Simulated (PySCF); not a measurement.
ClHg (SMILES [Cl][Hg]), doublet, at a GFN2-xTB geometry (such geometries of metal compounds can be far from the true shape) (the spin is typed, not shown lowest) (core potentials on Hg); SCAN/def2-SV(P) (PySCF).

Starting point, a job that works:

The PySCF input:
```python
from pyscf import gto, scf, dft

mol = gto.Mole()
mol.atom = '''
    Hg   -0.000000   -0.000000   -0.460009
    Cl    0.000000    0.000000    2.164750
'''
mol.basis = 'def2-sv(p)'
mol.ecp = {'Hg': 'def2-sv(p)'}
mol.charge = 0
mol.spin = 1
mol.verbose = 4
mol.build()

mf = dft.UKS(mol)
mf.xc = 'scan'
mf.kernel()
```

It converges to -613.61152 Eh.

Edit:
```diff
 mol.charge = 0
-mol.spin = 1
+mol.spin = 3
 mol.build()
```

### Question
Predict the outcome of the edited job.

### Answer
The spin was typed as 3, another state of the same parity. The run doesn't converge: `SCF not converged.`.

Edit:
```diff
 mol.basis = 'def2-sv(p)'
-mol.ecp = {'Hg': 'def2-sv(p)'}
 mol.charge = 0
```

### Question
What happens when this is run?

### Answer
The core potential that belongs to the basis was left out. The run stops with an error: `RuntimeError: Failed to assign mo_occ. nelec (49, 48) > Nmo (43)`.

Edit:
```diff
 mol.atom = '''
-    Hg   -0.000000   -0.000000   -0.460009
-    Cl    0.000000    0.000000    2.164750
+Hg   -0.00000000   -0.00000000   -0.46000934
+Cl    0.00000000    0.00000000   -0.06629546
 '''
```

### Question
What happens when this is run?

### Answer
Atom 2 was placed far too close to atom 1. The run ends without an error, but with the wrong result: -455.48552 Eh against -613.61152 Eh for the correct input (158.13 Eh). Signs: nuclear repulsion 456.98 Eh in place of 68.55 Eh; electrons on the grid 36.999 in place of 37.000.

Edit:
```diff
 mol.atom = '''
-    Hg   -0.000000   -0.000000   -0.460009
-    Cl    0.000000    0.000000    2.164750
+Hgx   -0.00000000   -0.00000000   -0.46000934
+Cl    0.00000000    0.00000000    2.16474986
 '''
```

### Question
What does the program do after this edit?

### Answer
The element symbol of atom 1 was typed as Hgx. The program stops before any SCF cycle: `RuntimeError: Unsupported atom symbol HGX`.
